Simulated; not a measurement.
Consider the redistribution: `O[SiH]([SiH3])O[SiH3]` + `C[O][In]([F])[Cl]` → `C[SiH](O)O[SiH3]` + `[F][In]([Cl])[O][SiH3]`.

Gas-phase electronic energies from the program, PBE0-D4/def2-TZVP geometries. CCSD(T)/CBS adds triple-zeta CCSD(T) − MP2 to the extrapolated MP2 energy (def2 sets, frozen cores). DFT in def2-TZVPP. B3LYP here is the variant with VWN-RPA as its local correlation; programs differ in this. def2 core potentials past Kr. For In outer-core shells are correlated without core-valence functions, which leaves a few kJ/mol of doubt a bond. Each species was taken in one conformer, which may not be the lowest.

`O[SiH]([SiH3])O[SiH3]`:

Cartesian coordinates in Å:
```
O 2.009 1.472 -0.027
Si 1.213 0.058 -0.279
Si -0.463 0.314 -1.910
O 0.532 -0.490 1.103
Si -0.827 -0.878 1.924
H 1.493 2.258 0.156
H 2.274 -0.894 -0.680
H -1.390 1.415 -1.519
H 0.142 0.660 -3.225
H -1.261 -0.933 -2.065
H -2.024 -0.600 1.084
H -0.898 -0.063 3.162
H -0.798 -2.319 2.277
```

`C[O][In]([F])[Cl]`:

Z-matrix (Å, degrees):
```
C
O 1 1.414
H 1 1.095 2 113.5
H 1 1.094 2 107.7 3 119.6
H 1 1.096 2 111.2 3 -122.1
In 2 1.955 1 121.3 3 34.3
Cl 6 2.284 2 126.0 1 175.6
F 6 1.940 2 115.3 1 -6.0
```

`C[SiH](O)O[SiH3]`:

Cartesian coordinates in Å:
```
C 1.202 1.402 0.536
Si 0.691 0.197 -0.769
O -0.297 1.018 -1.795
O -0.081 -1.089 -0.112
Si -1.381 -1.561 0.757
H 1.748 2.239 0.094
H 1.848 0.924 1.276
H 0.327 1.805 1.053
H 1.842 -0.375 -1.512
H -0.566 0.581 -2.603
H -1.681 -0.577 1.832
H -1.083 -2.880 1.368
H -2.571 -1.685 -0.125
```

`[F][In]([Cl])[O][SiH3]`:

```xyz
8

F     2.205   -1.061   -1.242
In    1.318   -1.154    0.472
Cl    2.161   -2.485    2.119
O    -0.284   -0.064    0.667
Si   -1.145    0.954   -0.289
H    -1.608    0.262   -1.524
H    -0.325    2.130   -0.690
H    -2.323    1.418    0.486
```

```
             level  ΔE (eV)  difference from CCSD(T)/CBS
            PBE-D4    -1.96                         0.39
          B3LYP-D4    -2.21                         0.14
           ωB97X-V    -2.25                         0.10
           ωB97M-V    -2.36                        -0.01
            B2PLYP    -2.34                         0.01
               PBE    -1.97                         0.38
            r2SCAN    -2.24                         0.11
             B3LYP    -2.23                         0.12
    MP2/def2-TZVPP    -2.49                        -0.14
SCS-MP2/def2-TZVPP    -2.45                        -0.10
   CCSD/def2-TZVPP    -2.38                        -0.03
CCSD(T)/def2-TZVPP    -2.33                         0.02
     HF/def2-QZVPP    -2.56                        -0.21
SCS-MP2/def2-QZVPP    -2.47                        -0.12
      HF/CBS(def2)    -2.57                        -0.22
    CCSD/CBS(def2)    -2.40                        -0.05
       CCSD(T)/CBS    -2.35                            0
```

Largest T1 diagnostic among the species: 0.016.

From PBE to PBE0 (25 % exact exchange), in def2-TZVPP and without D4, ΔE moves by −0.17 eV. In def2-TZVPP, CCSD(T) changes the Hartree–Fock value by +0.21 eV (the triples alone add +0.04 eV) and MP2 changes it by +0.06 eV.

CCSD(T)/CBS has its own doubt, a few kJ/mol and more with outer-core shells, so smaller differences from it don't rank the levels.

Wall-clock times of runs on species here (8 to 13 atoms): PBE-D4/def2-TZVPP single point (4 runs), 1.9 to 7.5 s each on 2 to 4 threads, plus one NVIDIA H100 GPU for one of the runs; B3LYP-D4/def2-TZVPP single point (4 runs), 4.1 to 16 s each on 2 to 4 threads, plus one NVIDIA H100 GPU for one of the runs; B97M-V/def2-TZVPP single point (3 runs), 9.5 to 22 s each on 2 to 4 threads; wB97M-V/def2-TZVPP single point (4 runs), 8 to 26 s each on 2 to 4 threads, plus one NVIDIA H100 GPU for one of the runs; PBE0-D4/def2-TZVP relaxation (4 runs), 27 to 80 s each on 2 to 4 threads, plus one NVIDIA H100 GPU for 2 of the runs; PBE0-D4/def2-TZVP vibrational analysis (3 runs), 2 to 2.3 min each on 2 to 4 threads, plus one NVIDIA H100 GPU for one of the runs. They ran on AMD EPYC 7R13 or Arm Neoverse V1 (where recorded). Some hosts and some GPUs were shared, so the times are rough. The program was a development build.
